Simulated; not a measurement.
Species: Pr II. Configuration: [Kr] 4d10 4f3 5s2 5p5.75 6s1 5d0.25 (fractional occupations, a model configuration). Method: Dirac Kohn-Sham, OLYP, spin-unpolarised, spherical densities, finite nucleus; open shells fill j = l - 1/2 first; Fermi nuclear charge, rms radius 4.8919 fm; computed with a radial shooting solver on a logarithmic mesh with Libxc functionals.

Radial electron density D(r) = 4 pi r^2 rho(r):

| r (bohr) | D(r) (e/bohr) |
|---|---|
| 0.003385 | 20.44 |
| 0.004588 | 30.71 |
| 0.006218 | 43.88 |
| 0.008495 | 59.06 |
| 0.01151 | 72.16 |
| 0.0156 | 79.03 |
| 0.02132 | 76.87 |
| 0.02889 | 70.53 |
| 0.03915 | 72.29 |
| 0.05349 | 88.79 |
| 0.07249 | 102.0 |
| 0.09825 | 91.13 |
| 0.1342 | 75.42 |
| 0.1819 | 84.96 |
| 0.2465 | 81.62 |
| 0.3368 | 44.65 |
| 0.4565 | 33.77 |
| 0.6236 | 38.14 |
| 0.8451 | 22.89 |
| 1.145 | 11.19 |
| 1.565 | 7.669 |
| 2.121 | 3.745 |
| 2.874 | 1.159 |
| 3.926 | 0.4397 |
| 5.321 | 0.1706 |
| 7.212 | 0.03446 |
| 9.853 | 0.002075 |

D(r) has 4 maxima, at r = 0.0169, 0.0743, 0.208, 0.580 bohr, and minima at 0.0326, 0.137, 0.421 bohr, inside which lie 2.01, 11.17, 29.04 electrons.

The calculation behind this took 0.19 s of wall time on one thread (processor not recorded).
